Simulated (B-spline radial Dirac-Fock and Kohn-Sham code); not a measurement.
## Two-hole binding energies of Sg⁹⁶⁺

System: Sg⁹⁶⁺, configuration [He] 2s2 2p6 (predicted ground configuration).

The run's input, task.json:

```json
{"items": [{
  "Z": 106,
  "q": 96,
  "cfg": [[1, 0, 2], [2, 0, 2], [2, 1, 6]],
  "A": 269,
  "rrms": 5.9666,
  "do": ["binding", "quiet", "double"]
}]}
```

Launch: `python xray_run.py task.json out`

Calculated with a radial B-spline solver, using Dirac-Fock ΔSCF + Breit + QED. U is the two-hole binding energy less the two single-hole energies, the effective repulsion of the holes after relaxation. Each two-hole energy is an average over J within one jj subconfiguration.

| holes | E(a) (eV) | E(b) (eV) | E(ab) (eV) | U (eV) |
| --- | --- | --- | --- | --- |
| 1s⁻² | 176159.2 | 176159.2 | 355221.3 | 2902.9 |
| 1s⁻¹ 2p1/2⁻¹ | 176159.2 | 42606.0 | 219812.4 | 1047.2 |
| 1s⁻¹ 2p3/2⁻¹ | 176159.2 | 34487.9 | 211351.7 | 704.6 |
| 2s⁻² | 43458.3 | 43458.3 | 87487.9 | 571.2 |
| 2s⁻¹ 2p1/2⁻¹ | 43458.3 | 42606.0 | 86632.8 | 568.5 |
| 2p1/2⁻² | 42606.0 | 42606.0 | 85956.9 | 745.0 |
| 2s⁻¹ 2p3/2⁻¹ | 43458.3 | 34487.9 | 78434.4 | 488.2 |
| 2p1/2⁻¹ 2p3/2⁻¹ | 42606.0 | 34487.9 | ? | ? |
| 2p3/2⁻² | 34487.9 | 34487.9 | 69496.4 | 520.6 |

Q: Give the missing two-hole energy and U.

A: E(ab) = 77666.5 eV and U = 572.7 eV.
